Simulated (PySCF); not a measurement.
## Ionisation energy along the 11-electron series

Calculated with PySCF 2.14 and a two-component X2C-1e Hamiltonian (Gaussian nucleus, no Breit or QED terms), each ion in its own even-tempered basis scaled to its charge; GMP2 freezes 1s2 and drops the highest virtual spinors. Values in eV. NIST values: (m) measured, (s) semi-empirical, (t) theoretical.

```
  ion  configuration  GHF (spin-free)  GMP2 (spin-free)  GHF (screened spin-orbit)  GMP2 (screened spin-orbit)             NIST
Cf⁸⁷⁺       [Ne] 3s1          14303.2           14304.1                    14299.1                     14300.0  14280 ± 250 (t)
Es⁸⁸⁺       [Ne] 3s1          14682.2           14683.1                    14677.8                     14678.7  14700 ± 300 (t)
Fm⁸⁹⁺       [Ne] 3s1          15068.9           15069.9                    15064.1                     15065.1  15000 ± 300 (t)
```

Between Z = 98 and Z = 100 the GMP2 (screened spin-orbit) value grows as Z to the power 2.58.
